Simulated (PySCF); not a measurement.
This PySCF input asks for the NMR shieldings of `CC[C@@H]1C[P@H]1=[Se]`, C$_{4}$H$_{9}$PSe; the geometry comes from GFN2-xTB.

```python
import basis_set_exchange as bse
import numpy as np
from pyscf import gto, dft
from pyscf.prop import nmr

atoms = """
C     1.993478   -0.034989    0.394167
C     0.907677    0.105875   -0.665539
C    -0.384431   -0.517825   -0.203089
C    -1.710342   -0.048252   -0.815564
P    -1.494026    0.365183    0.948086
Se   -2.601455   -0.452527    2.514802
H     2.194254   -1.084319    0.597068
H     1.671509    0.435397    1.322834
H     2.915186    0.437228    0.064789
H     1.227606   -0.381221   -1.591185
H     0.742453    1.164031   -0.884037
H    -0.322790   -1.587605   -0.017799
H    -2.435256   -0.816766   -1.053588
H    -1.651390    0.737415   -1.556859
H    -1.056887    1.686365    0.924001
"""
names = dict.fromkeys(["C", "P", "Se", "H"], "pcSseg-1")
basis = {el: gto.basis.parse(bse.get_basis(n, elements=[el], fmt="nwchem")) for el, n in names.items()}
mol = gto.M(atom=atoms, basis=basis, charge=0, verbose=0)
mf = dft.RKS(mol, xc="PBE0")
mf.grids.level = 2
mf.grids.alignment = dft.numint.BLKSIZE   # the property module wants whole blocks of grid points
mf.conv_tol = 1e-9
mf.kernel()

calc = nmr.RKS(mf)   # GIAO
C = mf.mo_coeff
Co = C[:, mf.mo_occ > 0]
resp = mf.gen_response(singlet=True, hermi=2)
def vind(x):   # induced exchange potential for any number of trial vectors
    d = np.einsum("pi,xij,qj->xpq", C, 2 * x.reshape(-1, C.shape[1], Co.shape[1]), Co, optimize=True)
    return np.einsum("xpq,pi,qj->xij", resp(d - d.transpose(0, 2, 1)), C, Co, optimize=True).ravel()
mo1, _ = nmr.rhf.solve_mo1(calc, with_cphf=vind)
sigma = calc.kernel(mo1)
for i, s in enumerate(sigma):   # ppm
    w = np.linalg.eigvalsh((s + s.T) / 2)
    print("%2d %-2s iso %8.1f  s11 %8.1f  s22 %8.1f  s33 %8.1f" % (i, mol.atom_pure_symbol(i), w.mean(), *w))
```

Task: Give the expected output.

Result: 
```
 0 C  iso    169.4  s11    155.5  s22    165.6  s33    187.1
 1 C  iso    155.8  s11    140.5  s22    153.0  s33    173.7
 2 C  iso    150.6  s11    109.7  s22    150.2  s33    191.8
 3 C  iso    164.6  s11    136.2  s22    158.5  s33    199.1
 4 P  iso    448.0  s11    254.6  s22    333.3  s33    756.1
 5 Se iso   2344.8  s11   1975.1  s22   2114.5  s33   2944.8
 6 H  iso     30.4  s11     26.5  s22     28.3  s33     36.2
 7 H  iso     30.5  s11     25.5  s22     31.1  s33     34.8
 8 H  iso     30.5  s11     25.7  s22     27.1  s33     38.6
 9 H  iso     29.5  s11     24.1  s22     28.2  s33     36.3
10 H  iso     31.1  s11     26.2  s22     30.9  s33     36.4
11 H  iso     30.0  s11     25.0  s22     29.5  s33     35.6
12 H  iso     30.2  s11     25.5  s22     27.1  s33     38.1
13 H  iso     30.6  s11     25.3  s22     27.4  s33     39.0
14 H  iso     26.8  s11     19.0  s22     24.1  s33     37.4
```

These numbers come from an equivalent density-fitted implementation of the same equations, which agrees with the script to about 0.01 ppm for H and up to a few tenths of a ppm for heavy atoms, so last digits may differ.

Relativistic effects, spin–orbit coupling among them, are left out; they matter for Se and for the light atoms bonded to it.

Size and cost of the density-fitted run: 178 basis functions, 26 s wall time on 1 thread of an Arm Neoverse V1, shared host; peak memory 0.85 GiB.
